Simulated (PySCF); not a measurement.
Intended: C2H9InN2 (SMILES C[NH][InH][NH]C), singlet, geometry from GFN2-xTB (such geometries of metal compounds can be far from the true shape) (all electrons, no relativity), CASSCF(6,7)/STO-3G run with PySCF.

Here is a job for PySCF.
```python
from pyscf import gto, scf, mcscf
import numpy

mol = gto.Mole()
mol.atom = '''
    In   -0.340103    0.122769    0.366098
    H    -1.413496    1.088950    1.324832
    N    -0.029021    0.598455   -1.627381
    C    -1.003255    1.428708   -2.320723
    H     0.197092   -0.212194   -2.197779
    H    -1.862766    0.870666   -2.714059
    H    -0.516595    1.939040   -3.159331
    H    -1.372823    2.191000   -1.630753
    N     1.127268   -0.962661    1.342825
    C     2.046708   -1.755671    0.542354
    H     0.766910   -1.525963    2.107654
    H     1.627727   -2.711319    0.194151
    H     2.945132   -1.976932    1.127809
    H     2.345434   -1.167716   -0.329231
'''
mol.basis = 'sto-3g'
mol.charge = 0
mol.spin = 0
mol.verbose = 4
mol.build()

mf = scf.RHF(mol)
mf.kernel()
mc = mcscf.CASSCF(mf, 7, 7)
mc.fix_spin_(ss=0.0)
mc.kernel()
occ = numpy.linalg.eigvalsh(mc.fcisolver.make_rdm1(mc.ci, mc.ncas, mc.nelecas))[::-1]
ss = mc.fcisolver.spin_square(mc.ci, mc.ncas, mc.nelecas)[0]
print('natural occupations', occ.round(4), ' <S^2>', round(ss, 4))
```

It wrote (shortened):

```
initial guess = minao
damping factor = 0
level_shift factor = 0
DIIS = <class 'pyscf.scf.diis.CDIIS'>
diis_start_cycle = 1
diis_space = 8
diis_damp = 0
SCF conv_tol = 1e-09
SCF conv_tol_grad = None
SCF max_cycles = 50
direct_scf = True
direct_scf_tol = 1e-13
Set gradient conv threshold to 3.16228e-05
Initial guess from minao.
init E= -5855.25276369304
  HOMO = -0.424355565546715  LUMO = -0.228598325921966  gap/eV = 5.32683
cycle= 1 E= -5870.26921370797  delta_E=  -15  |g|= 0.583  |ddm|= 4.44
  HOMO = -0.137634255422949  LUMO = 0.289952163950046  gap/eV = 11.63522
cycle= 2 E= -5870.40358108584  delta_E= -0.134  |g|= 0.135  |ddm|= 1.03
  HOMO = -0.240394602853553  LUMO = 0.235185484870537  gap/eV = 12.94119
cycle= 3 E= -5870.41291857965  delta_E= -0.00934  |g|= 0.0524  |ddm|= 0.302
  HOMO = -0.234212995234444  LUMO = 0.224186919360185  gap/eV = 12.47370
cycle= 4 E= -5870.41416990888  delta_E= -0.00125  |g|= 0.0112  |ddm|= 0.092
  HOMO = -0.237358659487483  LUMO = 0.223136639011265  gap/eV = 12.53072
cycle= 5 E= -5870.41430440311  delta_E= -0.000134  |g|= 0.00314  |ddm|= 0.0422
  HOMO = -0.23756830812512  LUMO = 0.222739626215487  gap/eV = 12.52562
cycle= 6 E= -5870.41431591489  delta_E= -1.15e-05  |g|= 0.000783  |ddm|= 0.0134
  HOMO = -0.237804549371017  LUMO = 0.222671153673299  gap/eV = 12.53018
cycle= 7 E= -5870.41431664347  delta_E= -7.29e-07  |g|= 0.000181  |ddm|= 0.00354
  HOMO = -0.237804789754623  LUMO = 0.222675575834839  gap/eV = 12.53031
cycle= 8 E= -5870.41431667899  delta_E= -3.55e-08  |g|= 3.95e-05  |ddm|= 0.000765
  HOMO = -0.23780256554101  LUMO = 0.222676299881805  gap/eV = 12.53027
cycle= 9 E= -5870.41431668032  delta_E= -1.33e-09  |g|= 1.25e-05  |ddm|= 0.000127
  HOMO = -0.23780307579009  LUMO = 0.222676565559047  gap/eV = 12.53029
cycle= 10 E= -5870.41431668044  delta_E= -1.19e-10  |g|= 3.91e-06  |ddm|= 3.39e-05
  HOMO = -0.237803039160076  LUMO = 0.222676246666929  gap/eV = 12.53028
Extra cycle  E= -5870.41431668042  delta_E= 1.73e-11  |g|= 1.91e-06  |ddm|= 9.83e-06
converged SCF energy = -5870.41431668042
Traceback (most recent call last):
  File "input.py", line 31, in <module>
  File "site-packages/pyscf/mcscf/mc1step.py", line 870, in kernel
  File "site-packages/pyscf/mcscf/casci.py", line 875, in check_sanity
  File "site-packages/pyscf/mcscf/casci.py", line 825, in ncore
AssertionError
```

### Question
Diagnose this run.

### Answer
The active electrons leave an odd number for the core. The run stops with an error: `AssertionError`. Mend: 6 active electrons.
```diff
 mf.kernel()
-mc = mcscf.CASSCF(mf, 7, 7)
+mc = mcscf.CASSCF(mf, 7, 6)
 mc.fix_spin_(ss=0.0)
```
The mended run converges to -5870.45775 Eh.
